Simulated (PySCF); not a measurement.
CH₃F₂Ga (SMILES [CH3][Ga]([F])[F]), singlet, geometry from GFN2-xTB (such geometries of metal compounds can be far from the true shape); HF/6-31G, SS(V)PE(dichloromethane) (PySCF).

PySCF was given this input:
```python
from pyscf import gto, scf, solvent

mol = gto.M(
    atom='''
Ga   -0.014165    0.009395   -0.010680
F    -1.590638   -0.719744   -0.242149
F     0.045749    1.571099   -0.802837
C     1.506782   -0.836218    1.023645
H     1.877832   -0.114101    1.747294
H     2.301201   -1.097239    0.327968
H     1.123387   -1.724797    1.518821
''',
    basis='6-31g',
    charge=0,
    spin=0,
    verbose=4,
)

mf = scf.RHF(mol)
mf = mf.PCM()
mf.with_solvent.method = 'SS(V)PE'
mf.with_solvent.eps = 8.93
mf.kernel()
```

It wrote (shortened):

```
PySCF version 2.14.0

[INPUT] verbose = 4
[INPUT] num. atoms = 7
[INPUT] num. electrons = 58
[INPUT] charge = 0
[INPUT] spin (= nelec alpha-beta = 2S) = 0
[INPUT] symmetry False subgroup None
[INPUT] Mole.unit = angstrom
[INPUT] Symbol           X                Y                Z      unit          X                Y                Z       unit  Magmom
[INPUT]  1 Ga    -0.014165000000   0.009395000000  -0.010680000000 AA   -0.026767970554   0.017753976940  -0.020182275010 Bohr   0.0
[INPUT]  2 F     -1.590638000000  -0.719744000000  -0.242149000000 AA   -3.005870183326  -1.360119039799  -0.457595291337 Bohr   0.0
[INPUT]  3 F      0.045749000000   1.571099000000  -0.802837000000 AA    0.086453080473   2.968946824578  -1.517142052667 Bohr   0.0
[INPUT]  4 C      1.506782000000  -0.836218000000   1.023645000000 AA    2.847405309424  -1.580223000432   1.934408698780 Bohr   0.0
[INPUT]  5 H      1.877832000000  -0.114101000000   1.747294000000 AA    3.548588187944  -0.215619640539   3.301907119096 Bohr   0.0
[INPUT]  6 H      2.301201000000  -1.097239000000   0.327968000000 AA    4.348639647575  -2.073481203192   0.619769697621 Bohr   0.0
[INPUT]  7 H      1.123387000000  -1.724797000000   1.518821000000 AA    2.122893761897  -3.259393950471   2.870155722238 Bohr   0.0

nuclear repulsion = 285.378530353716
number of shells = 32
number of NR pGTOs = 168
number of NR cGTOs = 60
basis = 6-31g
ecp = {}

******** <class 'pyscf.solvent._attach_solvent.PCMRHF'> ********
method = PCMRHF
initial guess = minao
damping factor = 0
level_shift factor = 0
DIIS = <class 'pyscf.scf.diis.CDIIS'>
diis_start_cycle = 1
diis_space = 8
diis_damp = 0
SCF conv_tol = 1e-09
SCF conv_tol_grad = None
SCF max_cycles = 50
direct_scf = True
direct_scf_tol = 1e-13
******** <class 'pyscf.solvent.pcm.PCM'> (In testing) ********

WARN: PCM is an experimental feature. It is still in testing.
Features and APIs may be changed in the future.

lebedev_order = 29 (302 grids per sphere)
eps = 8.93
frozen = False
Set gradient conv threshold to 3.16228e-05
Initial guess from minao.
PCM E_diel = -0.000804659735060039
Solvent Energy = -0.000804659735060039
init E= -2160.7451702657
  HOMO = -0.35765333768271  LUMO = -0.0157677392933975  gap/eV = 9.30318
PCM E_diel = -0.0301075849614364
Solvent Energy = -0.0301075849614364
cycle= 1 E= -2161.38128938403  delta_E= -0.636  |g|= 0.718  |ddm|= 2.26
  HOMO = -0.439849051941943  LUMO = 0.0811732953748638  gap/eV = 14.17774
PCM E_diel = -0.0186732313777165
Solvent Energy = -0.0186732313777165
cycle= 2 E= -2161.44974474751  delta_E= -0.0685  |g|= 0.482  |ddm|= 0.81
  HOMO = -0.444270285544142  LUMO = 0.0830774687721361  gap/eV = 14.34986
PCM E_diel = -0.0216278248751349
Solvent Energy = -0.0216278248751349
cycle= 3 E= -2161.48595182489  delta_E= -0.0362  |g|= 0.0357  |ddm|= 0.273
  HOMO = -0.443107471816871  LUMO = 0.0852143550322966  gap/eV = 14.37637
PCM E_diel = -0.0212694742257324
Solvent Energy = -0.0212694742257324
cycle= 4 E= -2161.48678200433  delta_E= -0.00083  |g|= 0.012  |ddm|= 0.0791
  HOMO = -0.444261819540289  LUMO = 0.0851760676887356  gap/eV = 14.40674
PCM E_diel = -0.0211986849008301
Solvent Energy = -0.0211986849008301
cycle= 5 E= -2161.48683841633  delta_E= -5.64e-05  |g|= 0.00497  |ddm|= 0.0166
  HOMO = -0.444555332602837  LUMO = 0.0850078726487165  gap/eV = 14.41015
PCM E_diel = -0.0211295623146848
Solvent Energy = -0.0211295623146848
cycle= 6 E= -2161.4868564468  delta_E= -1.8e-05  |g|= 0.0013  |ddm|= 0.0125
  HOMO = -0.444566322863018  LUMO = 0.0849949498199551  gap/eV = 14.41010
PCM E_diel = -0.0211009600312686
Solvent Energy = -0.0211009600312686
cycle= 7 E= -2161.48685791042  delta_E= -1.46e-06  |g|= 0.000346  |ddm|= 0.00392
  HOMO = -0.444653780295515  LUMO = 0.0849824314247001  gap/eV = 14.41214
PCM E_diel = -0.0210965663285756
Solvent Energy = -0.0210965663285756
cycle= 8 E= -2161.48685796047  delta_E= -5e-08  |g|= 7.11e-05  |ddm|= 0.000569
  HOMO = -0.444630944884377  LUMO = 0.0849825311592651  gap/eV = 14.41152
PCM E_diel = -0.0210953117124066
Solvent Energy = -0.0210953117124066
cycle= 9 E= -2161.48685796299  delta_E= -2.52e-09  |g|= 1.39e-05  |ddm|= 0.000132
  HOMO = -0.44463089204187  LUMO = 0.0849822016085309  gap/eV = 14.41151
PCM E_diel = -0.0210952042629502
Solvent Energy = -0.0210952042629502
cycle= 10 E= -2161.48685796312  delta_E= -1.32e-10  |g|= 3.26e-06  |ddm|= 3.02e-05
  HOMO = -0.444630811905319  LUMO = 0.0849822110485898  gap/eV = 14.41150
PCM E_diel = -0.0210952024589857
Solvent Energy = -0.0210952024589857
Extra cycle  E= -2161.48685796313  delta_E= -4.09e-12  |g|= 1.52e-06  |ddm|= 4.88e-06
converged SCF energy = -2161.48685796313
```
